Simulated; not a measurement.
A set of 12 reactions (substitution), with CCSD(T)/CBS values in kJ/mol:

| reaction | ΔE |
| --- | --- |
| `CC1=C(F)CC1` + `COB(O)F` → `COB(F)OC` + `FC1=CCC1` | 74.0 |
| `CC[SiH](F)I` + `[NH2][GaH2]` → `CC[NH][GaH2]` + `F[SiH2]I` | 79.8 |
| `C[Si](Cl)(Cl)I` + `O[Si]1(Cl)CO1` → `CO[Si]1(Cl)CO1` + `Cl[SiH](Cl)I` | 116.5 |
| `NC/C(O)=C\F` + H₂S → `NCS` + `O/C=C\F` | 33.1 |
| `CC(C)=CF` + `[SiH3]N[AsH2]` → `CN([SiH3])[AsH2]` + `C/C=C\F` | 52.1 |
| `CC[NH][AlH2]` + H–F → `FC[NH][AlH2]` + CH₄ | 11.4 |
| `NC[SiH2]P` + `FCS` → `NCSCF` + `[SiH3]P` | 26.7 |
| `C/C(F)=C\O` + `FB(F)S` → `CSB(F)F` + `O/C=C\F` | 13.4 |
| `CBOC` + `NC[SeH]` → `C[Se]CN` + `CBO` | -64.5 |
| `C[CH2][Mg][O]C` + `[OH][Al]([OH])[Br]` → `C[O][Al]([OH])[Br]` + `C[CH2][Mg][OH]` | 2.3 |
| `[CH3][GeH2][CH2]S` + HBr → `[CH3][GeH2][CH2]Br` + H₂S | 2.8 |
| `BB(CF)[SiH2]O` + `SS` → `FCSS` + `BB[SiH2]O` | 12.1 |

Isolated molecules relaxed with PBE0-D4/def2-TZVP; ΔE leaves out vibrations. CCSD(T)/CBS is the MP2 limit (def2-TZVPP, def2-QZVPP) plus CCSD(T) − MP2 in def2-TZVPP, frozen cores. This one scheme is used for every species. Double bonds are as drawn, so ΔE can hold a change between cis and trans. DFT in def2-TZVPP. B3LYP here is the variant with VWN-RPA as its local correlation; programs differ in this. def2 core potentials past Kr. For As, Br, Ga, Ge, I, Mg, Se outer-core shells are correlated without core-valence functions, which leaves a few kJ/mol of doubt a bond. Scalar relativity is left out up to krypton. One conformer a species, not always the lowest. Close contacts that the SMILES don't draw, and that count in the energies: H···B 1.34 Å in `BB[SiH2]O`.

Give the mean, mean absolute and largest difference (level minus CCSD(T)/CBS, kJ/mol) for: r2SCAN-D4, B3LYP-D4, ωB97X-V, ωB97M-V, PBE, PBE0, B3LYP, MP2/def2-TZVPP, CCSD/def2-TZVPP, CCSD(T)/def2-TZVPP, HF/def2-QZVPP, MP2/def2-QZVPP, HF/CBS(def2), CCSD/CBS(def2). (An estimate is asked.)

Computed: 
```csv
level,mean,mean absolute,largest
r2SCAN-D4,-1.4,2.9,-16.8
B3LYP-D4,-1.0,5.4,21.6
ωB97X-V,-0.4,5.0,-15.7
ωB97M-V,-0.1,2.8,-13.1
PBE,-3.5,4.4,-16.5
PBE0,-0.8,3.0,-12.0
B3LYP,-2.0,7.6,23.6
MP2/def2-TZVPP,0.4,3.8,-11.0
CCSD/def2-TZVPP,1.4,4.5,21.5
CCSD(T)/def2-TZVPP,0.2,2.7,6.3
HF/def2-QZVPP,2.1,15.5,84.4
MP2/def2-QZVPP,0.2,4.2,-15.0
HF/CBS(def2),2.0,15.6,84.3
CCSD/CBS(def2),1.2,2.1,15.2
```

The largest T1 diagnostic in the set is 0.014, for `[NH2][GaH2]` (customary mark 0.02).

CCSD(T)/CBS is a level of theory with its own doubt, and the functionals carry their triple-zeta basis error, so these figures describe this set and don't rank the functionals.

Wall times of runs on species here (2 to 13 atoms): PBE0-D4/def2-TZVPP single point (46 runs), 0.15 to 7.5 s each on 2 to 4 threads; r2SCAN-D4/def2-TZVPP single point (46 runs), 0.45 to 11 s each on 2 to 4 threads; B97M-V/def2-TZVPP single point (33 runs), 0.45 to 22 s each on 2 to 4 threads; wB97M-V/def2-TZVPP single point (46 runs), 0.55 to 25 s each on 2 to 4 threads; PBE0-D4/def2-TZVP relaxation (46 runs), 0.6 s to 6 min each on 2 to 4 threads, plus one NVIDIA H100 GPU for 3 of the runs; PBE0-D4/def2-TZVP vibrational analysis (33 runs), 1.2 s to 5.7 min each on 2 to 4 threads, plus one NVIDIA H100 GPU for one of the runs. They ran on various AMD EPYC, Arm Neoverse and Intel Xeon processors (where recorded). Some hosts and some GPUs were shared, and the program was a development build.
